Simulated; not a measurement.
Gas-phase electronic energies from the program, PBE0-D4/def2-TZVP geometries. CBS: MP2 limit from def2 TZ/QZ plus the TZ coupled-cluster correction, frozen cores. This one scheme is used for every species. DFT in def2-TZVPP. B3LYP here is the variant with VWN-RPA as its local correlation; programs differ in this. HSE06 is defined as in plane-wave codes. One conformer a species, not always the lowest.

Reaction (ligand exchange at the Si–N bond): `N[SiH](N)Cl` + `C=N` → `C=N[SiH](N)Cl` + NH₃

`N[SiH](N)Cl`:

Z-matrix (Å, degrees):
```
Si
N 1 1.697
Cl 1 2.073 2 116.7
N 1 1.699 2 107.9 3 116.3
H 1 1.482 2 105.8 3 -115.6
H 2 1.007 1 120.2 3 82.6
H 2 1.008 1 120.5 3 -65.1
H 4 1.005 1 121.2 2 -154.5
H 4 1.006 1 120.9 2 52.5
```

`C=N`:

Cartesian coordinates in Å:
```
C 0.360 -0.140 -0.055
N -0.803 -0.197 0.429
H 0.736 0.671 -0.688
H 1.060 -0.950 0.161
H -1.354 0.616 0.153
```

`C=N[SiH](N)Cl`:

Cartesian coordinates in Å:
```
C 1.953 -0.464 0.150
N 1.060 0.390 -0.077
Si -0.579 0.121 -0.555
N -1.717 0.789 0.513
Cl -0.997 -1.902 -0.639
H 2.959 -0.147 0.448
H 1.794 -1.550 0.070
H -0.713 0.708 -1.902
H -1.748 1.784 0.668
H -2.012 0.272 1.325
```

NH₃:

Cartesian coordinates in Å:
```
N -0.186 -0.134 0.164
H 0.644 0.131 0.679
H 0.117 -0.711 -0.612
H -0.575 0.714 -0.231
```

| level | ΔE (kJ/mol) | difference from CCSD(T)/CBS |
| --- | --- | --- |
| LDA (SPW92) | 17.3 | -1.2 |
| PBE-D4 | 15.1 | -3.4 |
| revPBE-D4 | 14.0 | -4.5 |
| BLYP-D4 | 13.7 | -4.8 |
| r2SCAN-D4 | 17.1 | -1.4 |
| B97M-V | 16.9 | -1.6 |
| PBE0-D4 | 17.1 | -1.4 |
| r2SCANh-D4 | 17.6 | -0.9 |
| r2SCAN0-D4 | 18.3 | -0.2 |
| HSE06-D4 | 17.1 | -1.4 |
| CAM-B3LYP-D4 | 18.7 | 0.2 |
| ωB97X-V | 19.0 | 0.5 |
| ωB97M-V | 18.8 | 0.3 |
| B2PLYP | 18.6 | 0.1 |
| PBE-QIDH | 18.8 | 0.3 |
| revPBE | 18.2 | -0.3 |
| BLYP | 18.4 | -0.1 |
| r2SCAN | 17.9 | -0.6 |
| B3LYP | 19.7 | 1.2 |
| r2SCANh | 18.5 | 0.0 |
| r2SCAN0 | 19.3 | 0.8 |
| HSE06 | 19.3 | 0.8 |
| BHLYP | 21.0 | 2.5 |
| LC-ωPBE | 22.5 | 4.0 |
| RPA@PBE/def2-TZVPP | 20.0 | 1.5 |
| HF/def2-SVP | 22.4 | 3.9 |
| MP2/def2-SVP | 19.0 | 0.5 |
| CCSD/def2-SVP | 22.5 | 4.0 |
| CCSD(T)/def2-SVP | 20.8 | 2.3 |
| HF/def2-TZVPP | 22.6 | 4.1 |
| MP2/def2-TZVPP | 16.4 | -2.1 |
| SCS-MP2/def2-TZVPP | 18.5 | 0.0 |
| CCSD/def2-TZVPP | 21.0 | 2.5 |
| CCSD(T)/def2-TZVPP | 19.4 | 0.9 |
| HF/def2-QZVPP | 22.5 | 4.0 |
| MP2/def2-QZVPP | 15.9 | -2.6 |
| SCS-MP2/def2-QZVPP | 18.1 | -0.4 |
| HF/CBS(def2) | 22.5 | 4.0 |
| MP2/CBS(def2) | 15.5 | -3.0 |
| CCSD/CBS(def2) | 20.2 | 1.7 |
| CCSD(T)/CBS | 18.5 | 0 |

Largest T1 diagnostic among the species: 0.012.

In def2-TZVPP, CCSD(T) changes the Hartree–Fock value by −3.2 kJ/mol (the triples alone add −1.7 kJ/mol) and MP2 changes it by −6.2 kJ/mol. The D4 term adds −4.0 kJ/mol with B3LYP and −2.3 kJ/mol with PBE0; it sums over pairs of atoms, weighted by their polarisabilities, and B3LYP, whose exchange is more repulsive, gets the larger term.

CCSD(T)/CBS has its own doubt, a few kJ/mol and more with outer-core shells, so smaller differences from it don't rank the levels.

Wall-clock times of runs on species here (4 to 10 atoms): BLYP-D4/def2-TZVPP single point (4 runs), 0.46 to 2.9 s each on 2 to 4 threads; PBE0-D4/def2-TZVPP single point (4 runs), 0.46 to 5.5 s each on 2 to 4 threads; r2SCAN-D4/def2-TZVPP single point (4 runs), 1.4 to 7.5 s each on 2 to 4 threads; HSE06-D4/def2-TZVPP single point, 4.3 s on 2 threads; CCSD(T)/def2-QZVPP single point (2 runs), 10 to 21 s each on 2 threads; PBE0-D4/def2-TZVP vibrational analysis (4 runs), 7.5 s to 2.4 min each on 2 to 4 threads. They ran on AMD EPYC 7R13 or Arm Neoverse V2 (where recorded). Some hosts were shared, and the program was a development build.
